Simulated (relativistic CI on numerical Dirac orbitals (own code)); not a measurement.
Calculated levels, Fl92+

Calculated at this level of theory: Dirac-Coulomb-Breit CI, orbitals from a KLI potential per configuration, model QED (radiative potential, 1s self-energy scaled to tabulated hydrogen-like ionisation energies up to Z = 110 and extrapolated), unscaled Slater integrals (own radial code, finite nucleus).

Configurations in the expansion (outside the closed core [Ne]): 3s2 3p6 3d4, 3s2 3p5 3d5, 3s2 3p4 3d6, 3s 3p6 3d5, 3p6 3d6, 3s2 3p6 3d3 4s, 3s 3p5 3d6, 3s2 3p6 3d3 4p, 3s2 3p4 3d5 4s, 3s2 3p6 3d3 4d, 3s2 3p5 3d4 4s, 3s2 3p6 3d3 4f, 3s2 3p6 3d2 4s2, 3s2 3p4 3d5 4p, 3s2 3p5 3d4 4p, 3s2 3p6 3d2 4s 4p, 3s2 3p6 3d2 4s 4d, 3s2 3p6 3d3 5s, 3s2 3p5 3d3 4s2, 3s2 3p6 3d2 4p2, 3s2 3p6 3d3 5p, 3s2 3p6 3d2 4p 4d, 3s 3p6 3d4 4s, 3s2 3p5 3d3 4s 4p, 3s2 3p6 3d3 5d, 3s2 3p6 3d3 5g, 3p6 3d5 4s. Levels of other configurations are missing.

The lowest level is 3s2 3p6 3d4 3P_0, with 62 % of that term; Hund's rules for 3s2 3p6 3d4 give 5D with J = 0, of which the calculation keeps J, while another term leads.

| No. | Configuration | Term | J | E (eV) | % | Lifetime (s) | jj configuration (%) |
| --- | --- | --- | --- | --- | --- | --- | --- |
| 1 | 3s2 3p6 3d4 | 3P | 0 | 0.00 | 62 |  | 3d3/2^4 (100) |
| 2 | 3s2 3p6 3d4 | 5D | 1 | 531.37 | 50 | 5.93e-10 | 3d3/2^3 3d5/2 (100) |
| 3 | 3s2 3p6 3d4 | 1G | 4 | 547.09 | 28 |  | 3d3/2^3 3d5/2 (100) |
| 4 | 3s2 3p6 3d4 | 1D | 2 | 558.75 | 23 | 5.50e-07 | 3d3/2^3 3d5/2 (100) |
| 5 | 3s2 3p6 3d4 | 3F | 3 | 563.49 | 33 | 7.13e-05 | 3d3/2^3 3d5/2 (100) |
| 6 | 3s2 3p6 3d4 | 5D | 2 | 1075.46 | 63 | 3.75e-10 | 3d3/2^2 3d5/2^2 (100) |
| 7 | 3s2 3p6 3d4 | 5D | 0 | 1078.32 | 68 | 3.02e-10 | 3d3/2^2 3d5/2^2 (100) |
| 8 | 3s2 3p6 3d4 | 3H | 4 | 1079.22 | 41 | 5.92e-10 | 3d3/2^2 3d5/2^2 (100) |
| 9 | 3s2 3p5 3d5 | 3F° | 4 | 1084.00 | 32 | 1.56e-11 | 3p3/2^3 3d5/2 (100) |
| 10 | 3s2 3p6 3d4 | 5D | 3 | 1085.16 | 45 | 5.99e-10 | 3d3/2^2 3d5/2^2 (100) |
| 11 | 3s2 3p6 3d4 | 3H | 5 | 1085.52 | 65 | 1.30e-09 | 3d3/2^2 3d5/2^2 (100) |
| 12 | 3s2 3p6 3d4 | 1I | 6 | 1087.41 | 58 | 2.00e-06 | 3d3/2^2 3d5/2^2 (100) |
| 13 | 3s2 3p5 3d5 | 3P° | 2 | 1094.68 | 23 | 1.47e-11 | 3p3/2^3 3d5/2 (100) |
| 14 | 3s2 3p6 3d4 | 3F | 3 | 1102.13 | 43 | 1.01e-09 | 3d3/2^2 3d5/2^2 (100) |
| 15 | 3s2 3p6 3d4 | 3D | 1 | 1102.59 | 49 | 7.10e-10 | 3d3/2^2 3d5/2^2 (100) |
| 16 | 3s2 3p6 3d4 | 3G | 4 | 1102.63 | 47 | 3.67e-09 | 3d3/2^2 3d5/2^2 (100) |
| 17 | 3s2 3p6 3d4 | 3F | 2 | 1108.64 | 34 | 2.14e-09 | 3d3/2^2 3d5/2^2 (100) |
| 18 | 3s2 3p5 3d5 | 3D° | 3 | 1112.49 | 30 | 1.41e-11 | 3p3/2^3 3d5/2 (100) |
| 19 | 3s2 3p6 3d4 | 3F | 2 | 1132.41 | 58 | 7.25e-10 | 3d3/2^2 3d5/2^2 (100) |
| 20 | 3s2 3p6 3d4 | 3F | 4 | 1140.63 | 64 | 2.55e-09 | 3d3/2^2 3d5/2^2 (100) |
| 21 | 3s2 3p5 3d5 | 3D° | 1 | 1163.78 | 32 | 8.38e-14 | 3p3/2^3 3d5/2 (100) |
| 22 | 3s2 3p6 3d4 | 1D | 2 | 1168.35 | 59 | 1.94e-08 | 3d3/2^2 3d5/2^2 (100) |
| 23 | 3s2 3p6 3d4 | 1S | 0 | 1203.09 | 66 | 5.77e-09 | 3d3/2^2 3d5/2^2 (99) |
| 24 | 3s2 3p5 3d5 | 7P° | 4 | 1605.19 | 28 | 9.07e-12 | 3p3/2^3 3d3/2^3 3d5/2^2 (99) |
| 25 | 3s2 3p5 3d5 | 3H° | 6 | 1617.48 | 41 | 1.87e-11 | 3p3/2^3 3d3/2^3 3d5/2^2 (100) |
| 26 | 3s2 3p5 3d5 | 3F° | 3 | 1618.37 | 22 | 9.43e-12 | 3p3/2^3 3d3/2^3 3d5/2^2 (100) |
| 27 | 3s2 3p5 3d5 | 5F° | 5 | 1618.79 | 29 | 1.47e-11 | 3p3/2^3 3d3/2^3 3d5/2^2 (100) |
| 28 | 3s2 3p5 3d5 | 3I° | 7 | 1621.61 | 49 | 3.44e-11 | 3p3/2^3 3d3/2^3 3d5/2^2 (100) |
| 29 | 3s2 3p5 3d5 | 3F° | 2 | 1624.06 | 23 | 2.07e-12 | 3p3/2^3 3d3/2^3 3d5/2^2 (100) |
| 30 | 3s2 3p6 3d4 | 5D | 4 | 1626.17 | 45 | 3.30e-10 | 3d3/2 3d5/2^3 (100) |
| 31 | 3s2 3p6 3d4 | 5D | 3 | 1629.27 | 42 | 3.00e-10 | 3d3/2 3d5/2^3 (100) |
| 32 | 3s2 3p5 3d5 | 3P° | 1 | 1629.56 | 28 | 1.04e-11 | 3p3/2^3 3d3/2^3 3d5/2^2 (100) |
| 33 | 3s2 3p5 3d5 | 3F° | 4 | 1629.86 | 34 | 1.11e-11 | 3p3/2^3 3d3/2^3 3d5/2^2 (100) |
| 34 | 3s2 3p5 3d5 | 3F° | 3 | 1633.24 | 21 | 2.96e-12 | 3p3/2^3 3d3/2^3 3d5/2^2 (100) |
| 35 | 3s2 3p6 3d4 | 3H | 6 | 1634.81 | 58 | 7.44e-10 | 3d3/2 3d5/2^3 (100) |
| 36 | 3s2 3p6 3d4 | 3G | 5 | 1636.88 | 65 | 5.90e-10 | 3d3/2 3d5/2^3 (100) |
| 37 | 3s2 3p6 3d4 | 3D | 1 | 1639.55 | 38 | 2.62e-10 | 3d3/2 3d5/2^3 (100) |
| 38 | 3s2 3p5 3d5 | 3H° | 6 | 1642.78 | 45 | 3.22e-11 | 3p3/2^3 3d3/2^3 3d5/2^2 (100) |
| 39 | 3s2 3p5 3d5 | 3F° | 4 | 1646.43 | 43 | 1.18e-12 | 3p3/2^3 3d3/2^3 3d5/2^2 (100) |
| 40 | 3s2 3p5 3d5 | 3P° | 2 | 1649.04 | 22 | 5.15e-13 | 3p3/2^3 3d3/2^3 3d5/2^2 (100) |
| 41 | 3s2 3p5 3d5 | 3G° | 5 | 1649.33 | 35 | 1.40e-12 | 3p3/2^3 3d3/2^3 3d5/2^2 (100) |
| 42 | 3s2 3p5 3d5 | 3D° | 3 | 1651.07 | 32 | 1.31e-12 | 3p3/2^3 3d3/2^3 3d5/2^2 (99) |
| 43 | 3s2 3p5 3d5 | 3G° | 4 | 1651.80 | 25 | 1.22e-11 | 3p3/2^3 3d3/2^3 3d5/2^2 (100) |
| 44 | 3s2 3p5 3d5 | 3G° | 5 | 1654.37 | 41 | 5.15e-13 | 3p3/2^3 3d3/2^3 3d5/2^2 (100) |
| 45 | 3s2 3p6 3d4 | 3F | 2 | 1654.47 | 45 | 4.15e-10 | 3d3/2 3d5/2^3 (100) |

Energies count from the lowest computed level; ° marks odd parity; lifetimes are radiative, by E1, M1, E2, M2 decay to levels of this space only; some are left blank where a channel outside the calculation adds to the decay or the decay crosses a small, uncertain gap. Filled j subshells are mostly left out of the jj labels.

The mean weight of the leading LS term, summed over parents, in these 45 levels is 42 %, and that of the leading jj configuration (from the same eigenvectors) 100 %, so jj coupling describes them better and the LS labels are nominal.

At this charge energies of transitions that change n are usually good to better than 1 %, and those within a shell (Δn = 0) to a few per cent.

LS names give the leading component of a level, which can be under half, so a name can repeat, a term be missing and a line seem to break the LS rules.

The calculation behind this took 24 s of wall time on one thread (processor not recorded).
